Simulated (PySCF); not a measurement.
A species of formula C7H11FO2 has this rotational fingerprint, computed with PBE0/pcSseg-1 in PySCF (dipole) on a GFN2-xTB geometry, gas phase:

- Rotational constants: A = 1646, B = 1116, C = 988.9 MHz
- Dipole components: |μa| = 1.40 D, |μb| = 1.08 D, |μc| = 2.10 D
- Inertial defect: -249.03 u·Å²
- κ: -0.61

Task: Which structure is it? (One computed conformer of each.)
A. `[CH3:1][O:2][C@@H:3]1[CH2:4][C@H:5]([F:6])[CH2:7][C@@H:8]2[O:9][C@H:10]12` with C1–O2–C3–C4 -170°, O2–C3–C4–C5 -179°, C3–C4–C5–F6 -171°, C4–C5–C7–C8 -45°, C5–C7–C8–O9 80°
B. `[CH2:1]=[CH:2][CH2:3][C@:4]([CH3:5])([O:6][CH3:7])[C:8](=[O:9])[F:10]` with C1–C2–C3–C4 120°, C2–C3–C4–C5 -173°, C3–C4–O6–C7 177°, C3–C4–C8–O9 114°
C. `[CH3:1][CH2:2][C@@H:3]([F:4])[C:5](=[O:6])[O:7][CH:8]1[CH2:9][CH2:10]1` with C1–C2–C3–F4 -64°, C2–C3–C5–O6 69°, C3–C5–O7–C8 179°, C5–O7–C8–C9 147°
D. `[CH3:1][O:2][C:3]1([C:4](=[O:5])[F:6])[CH2:7][CH2:8][CH2:9][CH2:10]1` with C1–O2–C3–C4 62°, O2–C3–C4–O5 7°, O2–C3–C7–C8 -131°, C3–C7–C8–C9 35°, C7–C8–C9–C10 -43°, C8–C9–C10–C3 34°

Result: B. It is C=CC[C@](C)(OC)C(=O)F, an asymmetric top, point group C1. The candidates at the same level (rigid rotor, commonest isotopes):

```csv
SMILES,A (MHz),B (MHz),C (MHz),μa (D),μb (D),μc (D),Δ (u·Å²),point group,rotor
CO[C@@H]1C[C@H](F)C[C@@H]2O[C@@H]21,2214,985.1,743.6,1.27,0.93,3.04,-61.70,C1,asymmetric top
CC[C@@H](F)C(=O)OC1CC1,2267,773.9,760.1,0.54,0.68,0.63,-211.06,C1,near-prolate asymmetric top
C=CC[C@](C)(OC)C(=O)F,1646,1116,988.9,1.40,1.08,2.10,-249.03,C1,asymmetric top
COC1(C(=O)F)CCCC1,1777,1271,964.5,2.09,1.55,1.12,-158.12,C1,asymmetric top
```

`CC[C@@H](F)C(=O)OC1CC1` has A 38 % too high; `COC1(C(=O)F)CCCC1` has B 14 % too high; `CO[C@@H]1C[C@H](F)C[C@@H]2O[C@@H]21` has A 34 % too high. No structure here is proved a minimum.

Timing: 4 timed runs behind this (PBE0/pcSseg-1 NMR shielding; inputs of 21 atoms) needed 44 s to 4.8 min of wall time each, on one thread of Arm Neoverse N1 (where recorded). Some hosts were shared with other jobs, which can slow a run.
